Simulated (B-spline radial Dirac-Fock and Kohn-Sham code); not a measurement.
Form factor and incoherent scattering function of No¹⁴⁺

System: No¹⁴⁺ in the configuration 1s2 2s2 2p6 3s2 3p6 3d10 4s2 4p6 4d10 4f14 5s2 5p6 5d10 5f7 6s2 6p1.

Calculated with an atomic code on a B-spline grid, using configuration-average Dirac-Fock orbitals. f₀ is the Fourier transform of the spherical electron density, S the Waller-Hartree incoherent function, and s = sin θ/λ.

| s (Å⁻¹) | f₀ | S |
| --- | --- | --- |
| 0 | 88.000 | 0.000 |
| 0.05 | 87.601 | 0.378 |
| 0.1 | 86.428 | 1.456 |
| 0.15 | 84.553 | 3.086 |
| 0.2 | 82.088 | 5.072 |
| 0.25 | 79.165 | 7.220 |
| 0.3 | 75.929 | 9.383 |
| 0.35 | 72.518 | 11.473 |
| 0.4 | 69.056 | 13.460 |
| 0.45 | 65.645 | 15.353 |
| 0.5 | 62.359 | 17.173 |
| 0.6 | 56.346 | 20.682 |
| 0.7 | 51.190 | 24.062 |
| 0.8 | 46.851 | 27.284 |
| 0.9 | 43.199 | 30.319 |
| 1 | 40.082 | 33.176 |
| 1.1 | 37.369 | 35.872 |
| 1.2 | 34.953 | 38.402 |
| 1.4 | 30.727 | 42.897 |
| 1.6 | 27.059 | 46.608 |
| 1.8 | 23.854 | 49.698 |
| 2 | 21.121 | 52.386 |
| 2.5 | 16.351 | 58.174 |
| 3 | 13.755 | 63.088 |
| 3.5 | 12.064 | 67.101 |
| 4 | 10.574 | 70.211 |
| 5 | 7.900 | 74.523 |
| 6 | 6.109 | 77.455 |

f₀ starts at the number of electrons, 88, and has fallen to half at s ≈ 0.88 Å⁻¹. The sum of ⟨r²⟩ over the electrons is 21.79 bohr².
